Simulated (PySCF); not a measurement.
This PySCF input asks for the NMR shieldings of SMILES N#C[B@-](N)([NH3+])Cl, CH5BClN3; the geometry comes from GFN2-xTB.

```python
import basis_set_exchange as bse
import numpy as np
from pyscf import gto, dft
from pyscf.prop import nmr

atoms = """
N     0.166992    2.685440   -0.845345
C     0.195388    1.631456   -0.393415
B     0.261916    0.223016    0.249153
N     1.299517   -0.657708   -0.260966
N    -1.218476   -0.528444   -0.083259
Cl    0.108732    0.353854    2.127799
H     1.625680   -1.402879    0.332778
H     2.074560   -0.249838   -0.755077
H    -1.974278    0.042237    0.287857
H    -1.206349   -1.423839    0.398510
H    -1.328260   -0.670624   -1.083999
"""
names = dict.fromkeys(["N", "C", "B", "Cl", "H"], "pcSseg-1")
basis = {el: gto.basis.parse(bse.get_basis(n, elements=[el], fmt="nwchem")) for el, n in names.items()}
mol = gto.M(atom=atoms, basis=basis, charge=0, verbose=0)
mf = dft.RKS(mol, xc="PBE0")
mf.grids.level = 2
mf.grids.alignment = dft.numint.BLKSIZE   # the property module wants whole blocks of grid points
mf.conv_tol = 1e-9
mf.kernel()

calc = nmr.RKS(mf)   # GIAO
C = mf.mo_coeff
Co = C[:, mf.mo_occ > 0]
resp = mf.gen_response(singlet=True, hermi=2)
def vind(x):   # induced exchange potential for any number of trial vectors
    d = np.einsum("pi,xij,qj->xpq", C, 2 * x.reshape(-1, C.shape[1], Co.shape[1]), Co, optimize=True)
    return np.einsum("xpq,pi,qj->xij", resp(d - d.transpose(0, 2, 1)), C, Co, optimize=True).ravel()
mo1, _ = nmr.rhf.solve_mo1(calc, with_cphf=vind)
sigma = calc.kernel(mo1)
for i, s in enumerate(sigma):   # ppm
    print("%2d %-2s %9.2f" % (i, mol.atom_pure_symbol(i), np.trace(s) / 3))
```

**Question.** Give the expected output.

**Answer.** 
```
 0 N     -69.17
 1 C      56.79
 2 B     109.79
 3 N     225.31
 4 N     186.94
 5 Cl    870.04
 6 H      31.29
 7 H      30.33
 8 H      28.50
 9 H      28.98
10 H      28.88
```

These numbers come from an equivalent density-fitted implementation of the same equations, which agrees with the script to about 0.01 ppm for H and up to a few tenths of a ppm for heavy atoms, so last digits may differ.

Size and cost of the density-fitted run: 134 basis functions, 34 s wall time on 1 thread of an Intel Xeon, shared host; peak memory 0.63 GiB.
